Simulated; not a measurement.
Values are calculated unless marked as measured or tabulated.
Coulomb parameter of the 5f shell of the fermium ion Fm+ in the model configuration [Rn] 5f11.5 7s1.5, as a second difference U = [E(n + 0.25) + E(n - 0.25) - 2 E(n)] / (0.25)^2 with all orbitals relaxed. "Bare": the charge of the atom changes with n. "Screened": the 7s shell takes up the change at fixed total charge, which measures U(5f,5f) + U(7s,7s) - 2 U(5f,7s). Level of theory: Dirac Kohn-Sham, BLYP, spin-unpolarised, spherical densities, finite nucleus; open shells are shared between the two j in proportion to 2j + 1; Fermi nuclear charge, rms radius 5.89 fm (estimated from 0.836 A^(1/3) + 0.57 fm) (a radial shooting solver on a logarithmic mesh with Libxc functionals).

| case | configuration | E - E(n) (eV) |
|---|---|---|
| start | [Rn] 5f11.5 7s1.5 | 0.000 |
| bare +0.25 | [Rn] 5f11.75 7s1.5 | -3.150 |
| bare -0.25 | [Rn] 5f11.25 7s1.5 | 3.984 |
| screened +0.25 | [Rn] 5f11.75 7s1.25 | -0.845 |
| screened -0.25 | [Rn] 5f11.25 7s1.75 | 1.122 |

U(bare) = 13.352 eV, U(screened by 7s) = 4.432 eV.

Run times: 5 timed runs behind this needed 0.18 to 0.19 s of wall time each (median 0.19 s), on one thread (processor not recorded).
